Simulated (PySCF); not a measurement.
Species: `[Au][S][SiH2][SiH2][SiH2][SiH2][S][Au]`, charge 0, multiplicity 1, gas phase. Level: TPSSh-D3(BJ)/def2-TZVP // PBE-D3(BJ)/def2-SVP (PySCF). The singlet was assumed; it is stable against spin symmetry breaking, and the lowest triplet excitation (Tamm–Dancoff) lies 1.68 eV above it. def2 core potentials replace the inner electrons of Au. 1 Ha = 27.2114 eV.

| state (all at the geometry of the parent) | total energy (Ha) |
|---|---|
| parent, N electrons | -2230.85836 |
| N − 1 electrons | -2230.57058 |
| N + 1 electrons | -2230.94651 |

The lowest singlet excitation (Tamm–Dancoff, same level and geometry) is 2.15 eV; the HOMO lies at -6.27 eV against the vacuum level. Excitations are Tamm–Dancoff values on a coarser integration grid. The basis has no diffuse functions, so Rydberg states are missing or too high.

### Question
Work out the vertical ionisation energy, the vertical electron affinity and the fundamental gap. How much is the lowest singlet exciton bound, and how far is −ε(HOMO) from the ionisation energy?

### Answer
IE = E(N − 1) − E(N) = 0.28778 Ha = 7.83 eV. EA = E(N) − E(N + 1) = 0.08815 Ha = 2.40 eV. Both are measured against an electron at rest far away. Fundamental gap IE − EA = 5.43 eV. The basis has no diffuse functions, which puts the anion too high, so the affinity is too small and the gap too large. Exciton binding = fundamental gap − S1 = 5.43 − 2.15 = 3.28 eV for the lone molecule; screening in a film lowers it. IE − (−ε(HOMO)) = 7.83 − 6.27 = 1.56 eV, which is zero for the exact functional.
